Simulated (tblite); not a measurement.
Compound: C7H14O2Si.
Cartesian coordinates in Å at the GFN2-xTB level; atoms count from 1:
```xyz
24
C7H14O2Si angstrom
C     -2.4686    0.7275    0.4116
C     -1.8793   -0.4894   -0.3017
C     -2.6812   -0.8483   -1.5470
O     -0.5442   -0.2551   -0.7373
C      0.3984   -0.2030    0.2767
C      0.9243    1.0964    0.7692
C      1.8088    0.2104   -0.0944
Si     3.3258   -0.7160    0.5625
C      2.0523    0.6323   -1.4692
O      3.0837    0.3602   -2.0355
H     -2.4577    1.5870   -0.2546
H     -3.4947    0.5220    0.7040
H     -1.8929    0.9672    1.3026
H     -1.8756   -1.3463    0.3943
H     -2.2248   -1.6975   -2.0480
H     -2.6872   -0.0059   -2.2333
H     -3.7029   -1.0989   -1.2764
H      0.3120   -1.0212    0.9936
H      0.5432    1.9974    0.3098
H      1.1889    1.1977    1.8106
H      3.5314   -1.9275   -0.2210
H      3.0047   -1.0729    1.9525
H      4.4676    0.1905    0.5397
H      1.2563    1.2133   -1.9675
```

Level: GFN2-xTB in tblite, geometry and Hessian alike; calculated harmonic values, unscaled, isolated species. The method is semi-empirical: single wavenumbers can be off by several per cent or more. Modes of hydrogen on silicon can be 10 to 20 % off. One conformer, not necessarily the lowest.

Harmonic wavenumbers (cm⁻¹): 38.2, 58.5, 74.4, 116.4, 131.5, 153.5, 166.0, 176.3, 219.7, 252.3, 263.6, 337.6, 351.2, 420.8, 476.9, 481.1, 516.5, 559.5, 594.5, 638.5, 754.0, 788.1, 792.6, 864.5, 870.2, 896.1, 930.8, 938.9, 944.7, 966.6, 971.1, 1009.0, 1040.8, 1076.8, 1136.2, 1151.6, 1164.4, 1180.3, 1237.6, 1293.0, 1315.6, 1324.9, 1346.2, 1384.3, 1393.7, 1405.9, 1448.2, 1472.7, 1487.4, 1488.3, 1499.9, 1731.4, 2212.6, 2315.5, 2324.7, 2798.5, 2822.7, 2932.3, 3037.9, 3041.3, 3044.9, 3048.9, 3049.6, 3052.5, 3076.4, 3092.9.

A = 2149, B = 578.9, C = 530.8 MHz; mass 158.076 u (most abundant isotopes); point group C1, symmetry number 1.

What is the zero-point energy?

½Σν̃ = 41592 cm⁻¹ = 497.55 kJ/mol.

What is S at 273.15 K and 1 bar for an ideal gas of classical rigid rotors and harmonic oscillators?

Translation 170.18, rotation 126.80, vibration 160.52: S = 457.5 J/(mol K).

And Cp and H(273.15 K) − H(0)?

Cp = 193.48 J/(mol K), of which vibrations give 160.22 (their classical limit is 66 R = 548.8); H(273.15 K) − H(0) = 31.99 kJ/mol without the zero-point energy, 22.91 from vibrations.

What must be added to the electronic energy to get the Gibbs energy at 273.15 K and 1 bar?

ZPE + [H(273.15 K) − H(0)] − T·S = 497.55 + 31.99 − 124.97 = 404.57 kJ/mol.

Which modes carry the vibrational entropy at 273.15 K?

38.2 cm⁻¹: 21.66; 58.5 cm⁻¹: 18.14; 74.4 cm⁻¹: 16.16; 116.4 cm⁻¹: 12.51; 131.5 cm⁻¹: 11.53; 153.5 cm⁻¹: 10.30 J/(mol K); the other 60 give 70.23 together.

Hindered rotation and anharmonicity are outside this model. Other conformers, if any are populated, would add a mixing term that is left out. The structure is chiral; the term R ln 2 for an equal mix with its mirror image is left out.

On one thread, Arm Neoverse V2 (aarch64), shared host with 96 logical CPUs at a one-minute load of 41, this took 1.0 s wall. This covers the Hessian and the dipole derivatives.
